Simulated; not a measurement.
Computed with PBE-D3(BJ)/def2-SVP. Isolated molecules, 0 K electronic values unless said otherwise. One relaxed conformer stands for a flexible species; it need not be the lowest.  In the def2 sets, heavy atoms carry core potentials.

Reference species: [(CH2=CHSn)12O14(OH)6]2+ (charge +2, multiplicity 1).

The LUMO is -7.43 eV. The HOMO is -10.85 eV and the vertical electron affinity (Delta-SCF) is 6.15 eV. The HOMO–LUMO gap comes out as 3.42 eV.

After one change: the LUMO rises by 0.2 eV; the HOMO increases by 0.4 eV; the vertical electron affinity (Delta-SCF) falls by 0.2 eV; the HOMO–LUMO gap falls by 0.2 eV.

Task: Which change was made? The new species is one of these.
(A) [(CF3CH2Sn)12O14(OH)6]2+
(B) [(n-C4H9Sn)12O14(OH)6]2+
(C) [(CH3Sn)12O14(OH)6]2+
(D) [(C2H5Sn)12O14(OH)6]2+

Result: D, [(C2H5Sn)12O14(OH)6]2+
